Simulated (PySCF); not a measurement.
This PySCF input asks for the NMR shieldings of `C(/C=C)=C(\Cl)BBr`, C4H5BBrCl; the geometry comes from GFN2-xTB.

```python
import basis_set_exchange as bse
import numpy as np
from pyscf import gto, dft
from pyscf.prop import nmr

atoms = """
C     2.205342   -0.655032   -0.598538
C     0.995385   -0.518280   -0.051045
C     0.100710    0.523329   -0.469935
C    -1.156903    0.778515   -0.030967
Cl   -1.905224    2.187559   -0.777765
B    -2.074271    0.088247    0.993598
Br   -1.709349   -1.561486    1.776221
H     2.879780   -1.433128   -0.287189
H     2.554583    0.004007   -1.377144
H     0.684894   -1.201574    0.722735
H     0.508399    1.186041   -1.226395
H    -3.082148    0.601117    1.300398
"""
names = dict.fromkeys(["C", "Cl", "B", "Br", "H"], "pcSseg-1")
basis = {el: gto.basis.parse(bse.get_basis(n, elements=[el], fmt="nwchem")) for el, n in names.items()}
mol = gto.M(atom=atoms, basis=basis, charge=0, verbose=0)
mf = dft.RKS(mol, xc="PBE0")
mf.grids.level = 2
mf.grids.alignment = dft.numint.BLKSIZE   # the property module wants whole blocks of grid points
mf.conv_tol = 1e-9
mf.kernel()

calc = nmr.RKS(mf)   # GIAO
C = mf.mo_coeff
Co = C[:, mf.mo_occ > 0]
resp = mf.gen_response(singlet=True, hermi=2)
def vind(x):   # induced exchange potential for any number of trial vectors
    d = np.einsum("pi,xij,qj->xpq", C, 2 * x.reshape(-1, C.shape[1], Co.shape[1]), Co, optimize=True)
    return np.einsum("xpq,pi,qj->xij", resp(d - d.transpose(0, 2, 1)), C, Co, optimize=True).ravel()
mo1, _ = nmr.rhf.solve_mo1(calc, with_cphf=vind)
sigma = calc.kernel(mo1)
for i, s in enumerate(sigma):   # ppm
    print("%2d %-2s %9.2f" % (i, mol.atom_pure_symbol(i), np.trace(s) / 3))
```

Q: What does it print?

A: 
```
 0 C      47.40
 1 C      44.72
 2 C      21.86
 3 C      35.74
 4 Cl    645.49
 5 B      36.62
 6 Br   2077.71
 7 H      25.66
 8 H      25.73
 9 H      23.18
10 H      24.19
11 H      24.68
```

These numbers come from an equivalent density-fitted implementation of the same equations, which agrees with the script to about 0.01 ppm for H and up to a few tenths of a ppm for heavy atoms, so last digits may differ.

Relativistic effects, spin–orbit coupling among them, are left out; they matter for Br and for the light atoms bonded to it.

Size and cost of the density-fitted run: 175 basis functions, 62 s wall time on 1 thread of an Arm Neoverse N1, shared host; peak memory 0.77 GiB.
